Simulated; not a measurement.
Results of a calculation; reference values are marked as such.
Question: These are the eigenvalues of the occupied orbitals of an atom or ion with whole-number occupations (hartree). Level of theory: scalar-relativistic Kohn-Sham, PBEsol, spin-polarised, spherical densities, finite nucleus; Fermi nuclear charge, rms radius of each element as measured or else 0.836 A^(1/3) + 0.57 fm (a radial shooting solver on a logarithmic mesh with Libxc functionals).

orbital  eigenvalue
1s up     -4614.481
1s down   -4614.475
2s up     -879.7860
2s down   -879.7828
2p up     -724.4678
2p down   -724.4630
3s up     -230.1274
3s down   -230.1173
3p up     -187.3224
3p down   -187.3117
3d up     -151.8571
3d down   -151.8480
4s up     -65.27992
4s down   -65.27014
4p up     -51.29455
4p down   -51.28495
4d up     -37.81594
4d down   -37.80542
4f up     -23.77574
4f down   -23.76295
5s up     -20.36886
5s down   -20.33437
5p up     -15.90088
5p down   -15.85987
5d up     -11.30832
5d down   -11.25473
6s up      -8.32602
6s down    -8.20186
5f up      -6.89458
6p up      -6.88313

Which element is it, and in what charge state? The configuration may be excited. Open shells, if any, are filled with parallel spins first.

Answer: Z = 95, americium, charge +12: Am12+ in [Hg] 5f1 6p2. The list shows which subshells hold electrons but not how many an open one holds; the 1s level, -4614.5 hartree, gives Z - s = 96.1 by -(Z - s)^2/2, which with screening and relativity narrows Z to a few neighbours, and the depths of the outer levels then fix element, charge and occupations together.

Time and hardware: the run behind this took 0.29 s of wall time on one thread (processor not recorded).
